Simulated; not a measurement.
Input (RI-MP2/aug-cc-pV(Q+d)Z):
A basis named .json is the Basis Set Exchange file of that set.

Input:
```yaml
crystal:
  periodic: [false, false, false]
  atoms:
    - {symbol: S, position_ang: [-0.00000000, -0.00000000, -0.57933392]}
    - {symbol: F, position_ang: [0.00000000, 0.00000000, 1.02992697]}
basis:
  gaussian:
    orbitals: aug-cc-pV_Q+d_Z.json
    fitting: {mean_field: def2-universal-jkfit, correlation: aug-cc-pVQZ-RIFIT.json}
total_charge: -1
magnetization: {spin_polarized: false}
correlation: {method: mp2, electrons: outside_noble_gas}
```

End of the output:

```
integrals: 0.07 GiB planned
205 factors; integrals over basis functions are off by at most 1.4e0 eV
362 factors; integrals over basis functions are off by at most 7.1e-1 eV
mean field: 0.27 GiB planned
mean field evaluation 1: about -13521.3857 eV, gradient 4.2e1 eV
mean field evaluation 2: about -13523.4039 eV, gradient 3.3e1 eV
mean field evaluation 4: about -13524.6922 eV, gradient 1.1e0 eV
mean field evaluation 8: about -13524.6969 eV, gradient 2.0e-6 eV
mean field -13524.69687587 eV, -497.0234428193 hartree, gradient 2.0e-6 eV, S^2 0.000000; 0 other end points of the search recorded, 0 dependent functions left out
6 core orbitals not correlated
reference -13524.69687587 eV, -497.0234428193 hartree; 7, 7 occupied and 156, 156 virtual orbitals, 362 factors
second order -12.97438189 eV of doubles, -0.00000000 eV of singles
Total energy: -13537.67125776 eV, -497.5002425594 hartree
```

This state (charge -1, singlet) is run at the relaxed geometry of the species with charge 0 and multiplicity 2.
